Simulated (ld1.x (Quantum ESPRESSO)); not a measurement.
**Building the PAW potential for F (Z = 9) (LDA (PZ), scalar-relativistic).**

The input file (ld1.x (Quantum ESPRESSO) 7.5):

```
&input
   title='F', zed=9., rel=1, dft='PZ', iswitch=3,
   config='[He] 2s2 2p5 3d-2',
   nld=3, rlderiv=1.75, eminld=-4.0, emaxld=5.0, deld=0.02
 /
 &inputp
   pseudotype=3, lpaw=.true., tm=.true., lloc=-1, rcloc=0.60,
   nlcc=.true., new_core_ps=.true., rcore=0.45,
   which_augfun='PSQ', rmatch_augfun=0.60,
   file_pseudopw='F.UPF', file_wfcaegen='ae.wfc', file_wfcncgen='nc.wfc', file_beta='beta', file_chi='chi', file_wfcusgen='us.wfc'
 /
5
2S  1  0   2.00   0.00  0.55  0.75  0.0
2S  1  0   0.00   0.55  0.55  0.75  0.0
2P  2  1   5.00   0.00  1.20  1.60  0.0
2P  2  1   0.00   1.00  1.20  1.60  0.0
3D  3  2  -2.00   0.35  1.05  1.45  0.0
 &test
   configts(1)='2s2 2p5'
 /
```

Command:

```bash
ld1.x < F.in > F.out
```

The program printed (shortened: banner, matrices, multipoles, cross overlaps and the repeated all-electron block are left out):

```
Program LD1 v.7.5

     !!!!!!!!!!!!!!!!!!! WARNING !!!!!!!!!!!!!!!!!!!!!!!
     Message from routine ld1_readin:
     US requires at least two energies per channel 3D
     !!!!!!!!!!!!!!!!!!!!!!!!!!!!!!!!!!!!!!!!!!!!!!!!!!!
     --------------------------- All-electron run ----------------------------

     F
     scalar relativistic calculation

     atomic number is  9.00
     dft =PZ   lsd =0 sic =0 latt =0  beta=0.20 tr2=1.0E-14
     Exchange-correlation= PZ
                           (   1   1   0   0   0   0   0)
     mesh =1105 r(mesh) =  99.76081 a.u. xmin = -7.00 dx = 0.01250
     1 Ry =  13.60569312 eV, c = 137.03599908

     n l     nl                  e(Ry)          e(Ha)          e(eV)
     1 0     1S 1( 2.00)       -48.4330       -24.2165      -658.9649
     2 0     2S 1( 2.00)        -2.1790        -1.0895       -29.6468
     2 1     2P 1( 5.00)        -0.8301        -0.4151       -11.2946

     final scf error:  9.5E-15 reached in  41 iterations

     Etot =    -198.373517 Ry,     -99.186759 Ha,   -2699.009202 eV

     Ekin =     197.868509 Ry,      98.934254 Ha,    2692.138208 eV
     Encl =    -476.124195 Ry,    -238.062097 Ha,   -6477.999679 eV
     Eh   =      99.134699 Ry,      49.567349 Ha,    1348.796291 eV
     Exc  =     -19.252531 Ry,      -9.626265 Ha,    -261.944023 eV

     normalization and overlap integrals

     s(1S/1S) =  1.000000  <r> =   0.1772  <r2> =    0.0424  r(max) =   0.1154
     s(2S/2S) =  1.000000  <r> =   1.0100  <r2> =    1.2458  r(max) =   0.7713
     s(2P/2P) =  1.000000  <r> =   1.1046  <r2> =    1.6359  r(max) =   0.7066

     ------------------------ End of All-electron run ------------------------

     --------------------- Generating PAW atomic setup --------------------

      Generating local potential from pseudized AE potential:
      Matching radius rcloc =   0.6000

      Local pseudo, rcloc= 0.593 Estimated cut-off energy=    68.02 Ry

      Computing core charge for nlcc:

       r > 0.45 : true rho core
      Core charge pseudized with two Bessel functions
      Integrated core pseudo-charge :   0.65
      Wfc-us  2S rcutus= 0.743  Estimated cut-off energy=    79.91 Ry
      Wfc-us  2S rcutus= 0.743  Estimated cut-off energy=    84.73 Ry
      Wfc-us  2P rcutus= 1.612  Estimated cut-off energy=    30.76 Ry
      Wfc-us  2P rcutus= 1.612  Estimated cut-off energy=    58.13 Ry
      Wfc-us  3D rcutus= 1.459  Estimated cut-off energy=    47.76 Ry

     Required augmentation: PSQ   radius:    0.600000

     Q pseudized with Bessel functions
     Expected ecutrho=    1029.9198 due to l1=  1   l2=  2

     Estimated PAW energy =  -57.922359 Ryd

     ------------------- End of pseudopotential generation -------------------

     Computing logarithmic derivative in   1.74900
     Computing logarithmic derivative in   1.74900
     Computing the partial wave expansion
     R is outside the sphere for l=    0 j= 0.00
     R is outside the sphere for l=    0 j= 0.00
     R is outside the sphere for l=    1 j= 0.00
     R is outside the sphere for l=    1 j= 0.00
     R is outside the sphere for l=    2 j= 0.00

     ---------------------- Testing the pseudopotential ----------------------

     F
     scalar relativistic calculation

     atomic number is  9.00   valence charge is  7.00
     dft = SLA  PZ   NOGX NOGC   lsd =0 sic =0 latt =0  beta=0.20 tr2=1.0E-14
     mesh =1105 r(mesh) =  99.76081 xmin = -7.00 dx = 0.01250

     n l     nl             e AE (Ry)        e PS (Ry)    De AE-PS (Ry)
     1 0     2S   1( 2.00)       -2.17900       -2.17905        0.00005
     2 1     2P   1( 5.00)       -0.83014       -0.83014        0.00000

     eps = 9.7E-17  iter =  4

     Etot =    -198.373517 Ry,     -99.186759 Ha,   -2699.009202 eV
     Etotps =   -57.922472 Ry,     -28.961236 Ha,    -788.075376 eV

     Ekin =      50.422459 Ry,      25.211230 Ha,     686.032505 eV
     Encl =    -131.473103 Ry,     -65.736552 Ha,   -1788.782694 eV
     Ehrt =      42.380701 Ry,      21.190350 Ha,     576.618811 eV
     Ecxc =     -19.252529 Ry,      -9.626264 Ha,    -261.943998 eV
     (Ecc =      -1.408344 Ry,      -0.704172 Ha,     -19.161495 eV)

     ---------------------- End of pseudopotential test ----------------------
```

The ghost test of this file was not conclusive. Its overlap operator is not positive definite in a basis up to 400 Ry (lowest eigenvalue p -0.24, d -4.99), so the file is unfit for use: the generalised eigenproblem breaks down once the basis is large enough, and its test numbers describe a broken file.

Generation and configuration tests took about 1.5 s on one core of a shared server CPU.

Transferability test of the new file with ld1.x, input:

```
&input
   title='F', zed=9., rel=1, dft='PZ', iswitch=2,
   config='[He] 2s2 2p5 3d-2'
 /
 &test
   file_pseudo='F.UPF', nconf=10,
   configts(1)='2s2 2p5',
   configts(2)='2s2 2p4',
   configts(3)='2s2 2p3',
   configts(4)='2s2 2p2',
   configts(5)='2s2 2p5.3',
   configts(6)='2s2 2p4.5',
   configts(7)='2s1 2p5',
   configts(8)='2s1 2p6',
   configts(9)='2s2 2p5', lsdts(9)=1,
   configts(10)='2s2 2p4', lsdts(10)=1
 /
```

```bash
ld1.x < F.test.in > F.test.out
```

Pseudopotential blocks of its output, shortened (energy terms left out):

```
     ---------------------- Testing the pseudopotential ----------------------

     n l     nl             e AE (Ry)        e PS (Ry)    De AE-PS (Ry)
     1 0     2S   1( 2.00)       -2.17900       -2.17905        0.00005
     2 1     2P   1( 5.00)       -0.83014       -0.83014        0.00000

     eps = 9.7E-17  iter =  4

     Etot =    -198.373517 Ry,     -99.186759 Ha,   -2699.009202 eV
     Etotps =   -57.922472 Ry,     -28.961236 Ha,    -788.075376 eV

     ---------------------- End of pseudopotential test ----------------------

          ---------------------- Testing the pseudopotential ----------------------

     n l     nl             e AE (Ry)        e PS (Ry)    De AE-PS (Ry)
     1 0     2S   1( 2.00)       -3.45966       -3.45178       -0.00788  !
     2 1     2P   1( 4.00)       -2.09141       -2.08428       -0.00713  !

     eps = 1.4E-16  iter =  9

     Etot =    -196.936241 Ry,     -98.468121 Ha,   -2679.454061 eV
     Etotps =   -56.488925 Ry,     -28.244463 Ha,    -768.570984 eV
     dEtot_ae =       1.437276 Ry
     dEtot_ps =       1.433546 Ry,   Delta E=       0.003730 Ry

     ---------------------- End of pseudopotential test ----------------------

          ---------------------- Testing the pseudopotential ----------------------

     n l     nl             e AE (Ry)        e PS (Ry)    De AE-PS (Ry)
     1 0     2S   1( 2.00)       -4.96896       -4.95944       -0.00953  !
     2 1     2P   1( 3.00)       -3.60977       -3.60391       -0.00585  !

     eps = 9.3E-15  iter =  9

     Etot =    -194.105637 Ry,     -97.052818 Ha,   -2640.941730 eV
     Etotps =   -53.665672 Ry,     -26.832836 Ha,    -730.158668 eV
     dEtot_ae =       4.267880 Ry
     dEtot_ps =       4.256800 Ry,   Delta E=       0.011081 Ry

     ---------------------- End of pseudopotential test ----------------------

          ---------------------- Testing the pseudopotential ----------------------

     n l     nl             e AE (Ry)        e PS (Ry)    De AE-PS (Ry)
     1 0     2S   1( 2.00)       -6.67045       -6.66827       -0.00218
     2 1     2P   1( 2.00)       -5.35372       -5.35865        0.00494

     eps = 2.2E-17  iter =  9

     Etot =    -189.641922 Ry,     -94.820961 Ha,   -2580.209791 eV
     Etotps =   -49.202642 Ry,     -24.601321 Ha,    -669.436049 eV
     dEtot_ae =       8.731596 Ry
     dEtot_ps =       8.719830 Ry,   Delta E=       0.011766 Ry

     ---------------------- End of pseudopotential test ----------------------

          ---------------------- Testing the pseudopotential ----------------------

     n l     nl             e AE (Ry)        e PS (Ry)    De AE-PS (Ry)
     1 0     2S   1( 2.00)       -1.84968       -1.85173        0.00205
     2 1     2P   1( 5.30)       -0.51076       -0.51272        0.00196

     eps = 6.9E-17  iter =  9

     Etot =    -198.573859 Ry,     -99.286929 Ha,   -2701.734987 eV
     Etotps =   -58.123141 Ry,     -29.061571 Ha,    -790.805622 eV
     dEtot_ae =      -0.200341 Ry
     dEtot_ps =      -0.200669 Ry,   Delta E=       0.000328 Ry

     ---------------------- End of pseudopotential test ----------------------

          ---------------------- Testing the pseudopotential ----------------------

     n l     nl             e AE (Ry)        e PS (Ry)    De AE-PS (Ry)
     1 0     2S   1( 2.00)       -2.78735       -2.78324       -0.00411
     2 1     2P   1( 4.50)       -1.42572       -1.42176       -0.00396

     eps = 2.5E-16  iter =  9

     Etot =    -197.812697 Ry,     -98.906349 Ha,   -2691.378856 eV
     Etotps =   -57.362594 Ry,     -28.681297 Ha,    -780.457855 eV
     dEtot_ae =       0.560820 Ry
     dEtot_ps =       0.559878 Ry,   Delta E=       0.000943 Ry

     ---------------------- End of pseudopotential test ----------------------

          ---------------------- Testing the pseudopotential ----------------------

     n l     nl             e AE (Ry)        e PS (Ry)    De AE-PS (Ry)
     1 0     2S   1( 1.00)       -3.47262       -3.46337       -0.00925  !
     2 1     2P   1( 5.00)       -2.09859       -2.08983       -0.00876  !

     eps = 9.7E-15  iter =  9

     Etot =    -195.565088 Ry,     -97.782544 Ha,   -2660.798571 eV
     Etotps =   -55.118409 Ry,     -27.559204 Ha,    -749.924152 eV
     dEtot_ae =       2.808430 Ry
     dEtot_ps =       2.804063 Ry,   Delta E=       0.004366 Ry

     ---------------------- End of pseudopotential test ----------------------

          ---------------------- Testing the pseudopotential ----------------------

     n l     nl             e AE (Ry)        e PS (Ry)    De AE-PS (Ry)
     1 0     2S   1( 1.00)       -2.21457       -2.21461        0.00003
     2 1     2P   1( 6.00)       -0.86013       -0.85996       -0.00017

     eps = 2.1E-16  iter =  7

     Etot =    -197.021864 Ry,     -98.510932 Ha,   -2680.619019 eV
     Etotps =   -56.570693 Ry,     -28.285346 Ha,    -769.683482 eV
     dEtot_ae =       1.351654 Ry
     dEtot_ps =       1.351779 Ry,   Delta E=      -0.000126 Ry

     ---------------------- End of pseudopotential test ----------------------

          ---------------------- Testing the pseudopotential ----------------------

     n l     nl             e AE (Ry)        e PS (Ry)    De AE-PS (Ry)
     1 0     2S   1( 1.00)       -2.23112       -2.23132        0.00019
     2 1     2P   1( 3.00)       -0.88094       -0.88104        0.00010
     1 0     2S   2( 1.00)       -2.11613       -2.11595       -0.00018
     2 1     2P   2( 2.00)       -0.76941       -0.76925       -0.00015

     eps = 7.5E-15  iter =  9

     Etot =    -198.401386 Ry,     -99.200693 Ha,   -2699.388377 eV
     Etotps =   -57.950408 Ry,     -28.975204 Ha,    -788.455462 eV
     dEtot_ae =      -0.027869 Ry
     dEtot_ps =      -0.027936 Ry,   Delta E=       0.000067 Ry

     ---------------------- End of pseudopotential test ----------------------

          ---------------------- Testing the pseudopotential ----------------------

     n l     nl             e AE (Ry)        e PS (Ry)    De AE-PS (Ry)
     1 0     2S   1( 1.00)       -3.56643       -3.55855       -0.00788  !
     2 1     2P   1( 3.00)       -2.20098       -2.19404       -0.00694  !
     1 0     2S   2( 1.00)       -3.30103       -3.29274       -0.00828  !
     2 1     2P   2( 1.00)       -1.92997       -1.92217       -0.00780  !

     eps = 6.9E-15  iter = 10

     Etot =    -197.070933 Ry,     -98.535467 Ha,   -2681.286638 eV
     Etotps =   -56.624065 Ry,     -28.312033 Ha,    -770.409658 eV
     dEtot_ae =       1.302584 Ry
     dEtot_ps =       1.298406 Ry,   Delta E=       0.004178 Ry

     ---------------------- End of pseudopotential test ----------------------
```
